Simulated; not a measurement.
A set of 12 reactions (ligand exchange), with CCSD(T)/CBS values in kJ/mol:

```tsv
reaction	ΔE
`[CH3][Zn][Se]C(F)(F)F` + H–F → `[CH3][Zn][F]` + `FC(F)(F)[SeH]`	37.8
`[BH2][GeH2][SiH2][SiH3]` + `CBNC` → `BN(C)BC` + `[SiH3][SiH2][GeH3]`	-105.3
`N[SiH](F)CO` + `[NH2][GeH2][OH]` → `[NH2][GeH2][O][SiH](N)F` + CH₃OH	-155.1
`C[SiH](N)[GaH2]` + `N#CN` → `C[SiH](N)NC#N` + `[GaH3]`	-73.2
`B[SiH2][SiH](C)Cl` + H–F → `B[SiH2][SiH](C)F` + HCl	-35.1
`[F][Al]([SH])[O][SiH3]` + `CCB(O)O` → `CCB(O)O[SiH3]` + `[OH][Al]([F])[SH]`	21.8
`O[SiH](Cl)CCl` + `[SH][GeH2][Cl]` → `O[SiH](Cl)[S][GeH2][Cl]` + `CCl`	-72.8
`[OH][Hf]([SH])([SH])[SH]` + H–F → `[F][Hf]([SH])([SH])[SH]` + H₂O	-36.4
`[CH3][Al]([F])[SH]` + `BN` → `B[NH][Al]([F])[SH]` + CH₄	-69.3
`N[CH2][GeH]([OH])[F]` + NH₃ → `[NH2][GeH]([OH])[F]` + CH₃NH₂	-36.2
`C[Si](C)(C)[O][Cu]` + `[SiH3]N[SiH3]` → `[SiH3][N]([SiH3])[Cu]` + `C[Si](C)(C)O`	-0.1
`[SiH3]BO[SiH3]` + `CCBS` → `CCBS[SiH3]` + `OB[SiH3]`	30.3
```

Calculated with an electronic-structure code (gas phase, PBE0-D4/def2-TZVP geometries, no zero-point term in ΔE). CBS: MP2 limit from def2 TZ/QZ plus the TZ coupled-cluster correction, frozen cores. This one scheme is used for every species. Functionals use def2-TZVPP. B3LYP here is the variant with VWN-RPA as its local correlation; programs differ in this. Elements past krypton have def2 core potentials. For Ga, Ge, Hf, Se outer-core shells are correlated without core-valence functions, which leaves a few kJ/mol of doubt a bond. Scalar relativity is left out up to krypton. One conformer a species, not always the lowest. Close contacts that the SMILES don't draw, and that count in the energies: Cl···B 2.25 Å in `B[SiH2][SiH](C)Cl`; H···Al 2.02 Å in `B[NH][Al]([F])[SH]`.

(1) Give the mean, mean absolute and largest difference (level minus CCSD(T)/CBS, kJ/mol) for: r2SCAN-D4, B3LYP-D4, ωB97X-V, ωB97M-V, r2SCAN, HF/def2-TZVPP, MP2/def2-TZVPP, CCSD/def2-TZVPP, CCSD(T)/def2-TZVPP, MP2/def2-QZVPP, SCS-MP2/def2-QZVPP, HF/CBS(def2), MP2/CBS(def2), CCSD/CBS(def2). (An estimate is asked.)

The largest T1 diagnostic in the set is 0.026, for `[SiH3][N]([SiH3])[Cu]` (customary mark 0.02).

CCSD(T)/CBS is a level of theory with its own doubt, and the functionals carry their triple-zeta basis error, so these figures describe this set and don't rank the functionals.

## Answers

(1) Computed: 
| level | mean | mean absolute | largest |
| --- | --- | --- | --- |
| r2SCAN-D4 | -2.5 | 2.8 | -9.8 |
| B3LYP-D4 | -1.4 | 3.6 | -10.3 |
| ωB97X-V | -1.5 | 3.7 | -11.2 |
| ωB97M-V | -0.9 | 2.8 | -5.6 |
| r2SCAN | -2.5 | 3.3 | -11.3 |
| HF/def2-TZVPP | -5.9 | 14.6 | -54.8 |
| MP2/def2-TZVPP | -1.6 | 3.8 | -8.4 |
| CCSD/def2-TZVPP | -1.2 | 4.1 | -13.5 |
| CCSD(T)/def2-TZVPP | -0.9 | 2.2 | -4.4 |
| MP2/def2-QZVPP | -1.3 | 3.7 | 9.7 |
| SCS-MP2/def2-QZVPP | -2.5 | 3.9 | -9.0 |
| HF/CBS(def2) | -6.8 | 16.2 | -57.2 |
| MP2/CBS(def2) | -0.7 | 4.1 | 12.2 |
| CCSD/CBS(def2) | -0.3 | 2.2 | -9.3 |

Wall times of runs on species here (2 to 15 atoms): PBE0-D4/def2-TZVPP single point (46 runs), 0.15 to 22 s each on 2 to 4 threads, plus one NVIDIA H100 GPU for 4 of the runs; B97M-V/def2-TZVPP single point (37 runs), 0.45 to 26 s each on 2 to 4 threads, plus one NVIDIA H100 GPU for one of the runs; MP2/def2-QZVPP single point (30 runs), 4.8 to 38 s each on 2 to 4 threads, plus one NVIDIA H100 GPU for 4 of the runs; PBE0-D4/def2-TZVP vibrational analysis (37 runs), 0.8 s to 4.5 min each on 2 to 4 threads, plus one NVIDIA H100 GPU for 3 of the runs. They ran on various AMD EPYC, Arm Neoverse and Intel Xeon processors (where recorded). Some hosts and some GPUs were shared with other jobs. The program was a development build.
